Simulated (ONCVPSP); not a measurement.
Logarithmic derivatives: H, ONCV

```json
{
  "Element": "H",
  "Generator": "ONCVPSP 4.0.1",
  "Type": "optimised norm-conserving Vanderbilt (ONCV)",
  "Functional": "LDA (Perdew-Wang 92)",
  "Relativity": "scalar-relativistic",
  "Frozen core": "none",
  "Valence charge": "1",
  "Reference configuration": "1s1",
  "Partial waves": "1s: rc 1.45 bohr, ncon 5, nbas 10, qcut 10.1 1/bohr, 2 projectors, debl 3.9 Ha; p scattering state at 0.3 Ha: rc 1.45 bohr, ncon 4, nbas 8, qcut 6.4 1/bohr, 2 projectors, debl 2.4 Ha",
  "Local potential": "polynomial inside 1.15 bohr (lpopt 5, dvloc0 4 Ha)",
  "Core correction": "none"
}
```

The phase is arctan(r·R′/R) of the radial function R(r), unwrapped; energies in Ha, scanned from -2 to 5 Ha. A pole is an energy at which the radial function vanishes at the test radius. The pseudo phase is shifted by a multiple of π to meet the all-electron one at the reference energy, and phase errors are pseudo minus all-electron; the curves can meet again beyond the range given. Levels narrower than the energy grid can be missing from the lists of poles.

| channel | radius (bohr) | reference energy (Ha) | poles, all-electron | poles, pseudo | unbroken range about the reference energy with phases within 0.05 rad | phase error 1 Ha above the reference energy (rad) |
| --- | --- | --- | --- | --- | --- | --- |
| s | 1.47 | -0.23 | 0.80 | 0.80 | the whole range | +0.000 |
| p | 1.47 | 0.30 | 3.69 | 3.69 | the whole range | +0.000 |

Phases in the p channel:

```tsv
E (Ha)	all-electron	pseudo
-1.98	1.122	1.123
-1.80	1.099	1.099
-1.62	1.071	1.071
-1.44	1.040	1.040
-1.26	1.004	1.004
-1.08	0.961	0.961
-0.90	0.910	0.910
-0.72	0.848	0.848
-0.54	0.773	0.773
-0.36	0.680	0.680
-0.18	0.564	0.564
0.00	0.419	0.419
0.18	0.243	0.243
0.36	0.037	0.037
0.54	-0.187	-0.187
0.72	-0.410	-0.410
0.90	-0.611	-0.611
1.08	-0.782	-0.782
1.26	-0.921	-0.921
1.44	-1.033	-1.033
1.62	-1.124	-1.124
1.80	-1.198	-1.198
1.98	-1.259	-1.259
2.16	-1.311	-1.311
2.34	-1.355	-1.355
2.52	-1.394	-1.394
2.70	-1.428	-1.428
2.88	-1.459	-1.459
3.06	-1.486	-1.486
3.24	-1.512	-1.512
3.42	-1.536	-1.536
3.60	-1.559	-1.559
3.78	-1.581	-1.581
3.96	-1.603	-1.603
4.14	-1.625	-1.625
4.32	-1.647	-1.647
4.50	-1.670	-1.670
4.68	-1.694	-1.694
4.86	-1.720	-1.720
```

Timing: the ONCVPSP run behind this took 1.4 s of wall time on one thread (processor not recorded).
